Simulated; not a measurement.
## Relative stability

The two ends of one reaction step of C$_{2}$H$_{7}$GaO, singlet (PBE0-D4/def2-TZVP).

A:

Ga1  (-1.944, -0.826, 0.425)
O2  (0.281, -0.493, 1.231)
C3  (1.486, -0.067, 0.611)
H4  (0.470, -1.110, 1.943)
C5  (-1.477, 0.404, -1.149)
H6  (2.124, 0.469, 1.319)
H7  (1.201, 0.609, -0.193)
H8  (2.038, -0.910, 0.185)
H9  (-0.696, -0.029, -1.786)
H10  (-2.357, 0.570, -1.780)
H11  (-1.126, 1.385, -0.807)
(Å)

B:

```xyz
11
angstrom
Ga -0.9772 -0.6891 0.5762
O 0.7099 -0.6696 1.1742
C 1.7484 0.0540 0.5774
H -1.8974 -1.5892 1.4556
C -1.3826 0.3733 -1.0222
H 2.1706 0.7696 1.2930
H 1.4338 0.6191 -0.3114
H 2.5540 -0.6240 0.2711
H -0.7783 0.0350 -1.8676
H -2.4353 0.2948 -1.2958
H -1.1459 1.4261 -0.8505
```

Program: an electronic-structure code. Basis: def2-TZVPP. Cores are frozen in the correlated methods. Filled d shells of the heavier atoms are correlated. The def2 sets are not built for correlating such inner shells, so the correlated values are less sure here. B3LYP uses VWN-RPA correlation.

Q: Which structure is lower at CCSD(T), and by how much? (Judge from chemistry; the value comes from the calculation.)

A: By the calculation: B, by 1.077 eV (electronic energy, against the other). By their contacts, A is a complex of CH₃Ga ([CH3][Ga]) + CH₄O ([CH3][OH]) and B is C₂H₇GaO ([CH3][O][GaH][CH3]).

All methods give the same order:

| method | E(B) − E(A) (eV) |
| --- | --- |
| SPW92 | -1.075 |
| PBE-D4 | -0.904 |
| BLYP-D4 | -0.769 |
| r2SCAN-D4 | -1.118 |
| B97M-V | -1.101 |
| PBE0-D4 | -0.977 |
| B3LYP-D4 | -0.846 |
| r2SCAN0-D4 | -1.103 |
| BHLYP-D4 | -0.933 |
| CAM-B3LYP-D4 | -0.990 |
| wB97X-V | -1.112 |
| wB97M-V | -0.930 |
| B2PLYP | -1.003 |
| PBE-QIDH | -1.161 |
| RPA on PBE | -1.014 |
| HF | -0.993 |
| MP2 | -1.207 |
| CCSD | -1.062 |
| CCSD(T) | -1.077 |

No T1 diagnostic of these runs exceeds 0.014. The restricted Hartree–Fock reference is unstable towards an unrestricted one at one or more of these structures.

Labels in which every atom is bracketed show which atoms are joined, not bond orders.

For scale, one of the runs: CCSD(T)/def2-TZVPP, 239 basis functions, launched by `dft run in.yaml --threads 4 --pin off --events-out ev --progress --plain --max-ram 9574MiB`. The run took 46 s on 4 CPU threads of an Intel Xeon 6975P-C (shared host), with 5.1 GiB of host memory at its peak.
